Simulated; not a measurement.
Program: an electronic-structure code. Geometries: PBE0-D4/def2-TZVP. ΔE: electronic, gas phase. CCSD(T)/CBS is the MP2 limit (def2-TZVPP, def2-QZVPP) plus CCSD(T) − MP2 in def2-TZVPP, frozen cores. This one scheme is used for every species. DFT in def2-TZVPP. HSE06 is defined as in plane-wave codes. Each species was taken in one conformer, which may not be the lowest.

Reaction (silylene formation by 1,1-elimination): `C[SiH](F)[SiH2]F` → `F[SiH2]F` + `C[SiH]`

(1) Is it downhill or uphill in electronic energy at CCSD(T)/CBS, and by how much? (Best estimate.)

(2) What do these levels give: LDA (SPW92), r2SCAN-D4, PBE, revPBE, HSE06, BHLYP, CAM-B3LYP, LC-ωPBE, RPA@PBE/def2-TZVPP, MP2/def2-SVP, MP2/def2-TZVPP, MP2/def2-QZVPP? (Estimate.)

Largest T1 diagnostic among the species: 0.012.

Answers

(1) Computed: Uphill: ΔE = +2.07 eV.

(2) Computed: LDA (SPW92) 2.43, r2SCAN-D4 2.31, PBE 2.15, revPBE 2.01, HSE06 2.21, BHLYP 2.03, CAM-B3LYP 2.05, LC-ωPBE 2.32, RPA@PBE/def2-TZVPP 1.84, MP2/def2-SVP 2.04, MP2/def2-TZVPP 2.11, MP2/def2-QZVPP 2.15 eV.

In def2-TZVPP, CCSD(T) changes the Hartree–Fock value by +0.12 eV (the triples alone add +0.03 eV) and MP2 changes it by +0.24 eV. From PBE to PBE0 (25 % exact exchange), in def2-TZVPP and without D4, ΔE moves by +0.06 eV.

Wall times of runs on species here (5 to 11 atoms): CCSD(T)/def2-SVP single point (3 runs), 0.3 to 4.8 s each; CCSD(T)/def2-QZVPP single point (2 runs), 11 s to 3.9 min each. They ran on 2 to 4 threads of Arm Neoverse V1 or Arm Neoverse V2 (where recorded). Some hosts were shared, and the program was a development build.
